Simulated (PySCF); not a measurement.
The numbers below are computed, except where a source is named.
**GeF4(+)**

The system: GeF4(+), a small molecule; charge +1, doublet. The structure was relaxed in the gas phase by PBE0-D3(BJ)/def2-SVP. No frequency run checks that it is a minimum.

SMILES: [F][Ge]([F])([F])[F] (charge +1)

```xyz
5

Ge    0.030   -0.271    0.044
F    -0.647    0.991   -1.044
F     1.314   -1.089   -0.623
F     0.449    1.371    0.634
F    -1.120   -1.037    0.968
```
(Å; atoms numbered from 1)

EPR values by unrestricted B3LYP, IGLO-III on F, def2-TZVP-core on Ge (-core: s and p functions uncontracted, three tight s functions added).

Question: Predict g and the largest hyperfine couplings. Where does the spin sit?

Answer: g = 2.0044, 2.0161, 2.0260. The spin sits on F2 (53 %, bonded to 1 Ge), F4 (52 %, bonded to 1 Ge) by Mulliken populations.
```
atom  isotope  isotropic (MHz)  dipolar, principal values (MHz)
  F2      19F            212.5           -957.5, -936.2, 1893.7
  F4      19F            210.7           -943.0, -922.1, 1865.1
 Ge1     73Ge             18.1                  -1.1, -0.1, 1.1
  F3      19F             -0.1                  -10.2, 5.0, 5.2
  F5      19F             -0.1                  -10.1, 5.0, 5.1
```

Question: How do the isotropic couplings move with BHandHLYP?

Answer: F2 212.5 to 304.2 MHz, F4 210.7 to 298.0 MHz, Ge1 18.1 to 30.6 MHz, F3 -0.1 to -1.5 MHz.

Hyperfine couplings lack scalar relativity, which matters from Cu on.

Of two timed runs behind this (inputs of 5 atoms), the shorter took 2.1 min of wall time and the longer 2.2 min, on one thread of Arm Neoverse N1. The hosts were shared with other jobs.
